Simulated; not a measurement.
Reactions of CH4ClFSSn (`FC[S][SnH2][Cl]`).

Isolated molecules relaxed with PBE0-D4/def2-TZVP; ΔE leaves out vibrations. CCSD(T)/CBS is the MP2 limit (def2-TZVPP, def2-QZVPP) plus CCSD(T) − MP2 in def2-TZVPP, frozen cores. This one scheme is used for every species. DFT in def2-TZVPP. B3LYP here is the variant with VWN-RPA as its local correlation; programs differ in this. Elements past krypton have def2 core potentials. For Br, Sn outer-core shells are correlated without core-valence functions, which leaves a few kJ/mol of doubt a bond. Scalar relativity is left out up to krypton. Each species was taken in one conformer, which may not be the lowest. Close contacts that the SMILES don't draw, and that count in the energies: O···B 1.68 Å in `BCO`.

```
                                                             reaction  PBE-D4 (kcal/mol)  B3LYP-D4 (kcal/mol)  ωB97M-V (kcal/mol)  CCSD/CBS(def2) (kcal/mol)  CCSD(T)/CBS(def2) (kcal/mol)
               `FC[S][SnH2][Cl]` + `BCO` → `[OH][SnH2][Cl]` + `BCSCF`               -1.0                 -4.2                -3.4                       -5.8                          -4.7
                   `FC[S][SnH2][Cl]` + HBr → `[Cl][SnH2][Br]` + `FCS`               -8.8                 -9.7               -10.0                      -10.6                          -9.7
   `FC[S][SnH2][Cl]` + `C[S][AlH2]` → `FC[S][SnH3]` + `C[S][AlH][Cl]`              -15.7                -15.7               -16.8                      -16.3                         -16.2
            `FC[S][SnH2][Cl]` + `N=C=O` → `O=C=[N][SnH2][Cl]` + `FCS`                6.3                  4.3                 3.6                        2.8                           3.5
           `FC[S][SnH2][Cl]` + `N=C=O` → `O=C=NCF` + `[SH][SnH2][Cl]`                2.0                  1.1                 1.3                        1.3                           2.0
`FC[S][SnH2][Cl]` + `[NH2][AlH2]` → `FC[NH][AlH2]` + `[SH][SnH2][Cl]`               -1.3                 -1.9                -2.0                       -1.9                          -1.4
                  `FC[S][SnH2][Cl]` + NH₃ → `[NH2][SnH2][Cl]` + `FCS`               14.9                 14.5                13.9                       14.1                          14.5
```

Largest T1 diagnostic: 0.018, for `N=C=O`.

Wall times of runs on species here (2 to 11 atoms): PBE-D4/def2-TZVPP single point (18 runs), 0.55 to 4.9 s each; B97M-V/def2-TZVPP single point (14 runs), 1.2 to 19 s each; MP2/def2-QZVPP single point (12 runs), 4.5 to 37 s each; PBE0-D4/def2-TZVP vibrational analysis (14 runs), 3.5 s to 1.8 min each. They ran on 2 to 4 threads of various AMD EPYC and Arm Neoverse processors (where recorded). Some hosts were shared with other jobs. The program was a development build.
